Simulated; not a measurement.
Consider the ligand exchange at the Al–O bond: `[CH3][Al]([CH3])[OH]` + `O=C/C=C\O` → `[CH3][Al-]1([CH3])[O]C=CC=[O+]1` + H₂O.

Computed with an electronic-structure code on PBE0-D4/def2-TZVP structures; ΔE is electronic, products minus reactants. CCSD(T)/CBS is the MP2 limit (def2-TZVPP, def2-QZVPP) plus CCSD(T) − MP2 in def2-TZVPP, frozen cores. This one scheme is used for every species. Functionals use def2-TZVPP. B3LYP here is the variant with VWN-RPA as its local correlation; programs differ in this. Each species was taken in one conformer, which may not be the lowest.

CCSD(T)/CBS gives -117.3 kJ/mol.

**Question.** Another level gave -115.7 kJ/mol. Which?
A. B2PLYP/def2-TZVPP
B. ωB97X-V/def2-TZVPP
C. BLYP/def2-TZVPP
D. B3LYP/def2-TZVPP

**Answer.** B. ωB97X-V -115.7, B2PLYP -107.5, BLYP -88.0, B3LYP -101.2 kJ/mol.

Largest T1 diagnostic among the species: 0.018.

In def2-TZVPP, CCSD(T) changes the Hartree–Fock value by +16.7 kJ/mol (the triples alone add +2.4 kJ/mol) and MP2 changes it by +19.0 kJ/mol. From BLYP to BHLYP (50 % exact exchange), in def2-TZVPP and without D4, ΔE moves by −29.1 kJ/mol.

CCSD(T)/CBS has its own doubt, a few kJ/mol and more with outer-core shells, so smaller differences from it don't rank the levels.

Wall-clock times of runs on species here (3 to 11 atoms): CCSD(T)/def2-QZVPP single point, 1.4 s; PBE0-D4/def2-TZVP vibrational analysis (3 runs), 0.8 s to 4.7 min each. They ran on 2 threads (processor not recorded). The program was a development build.
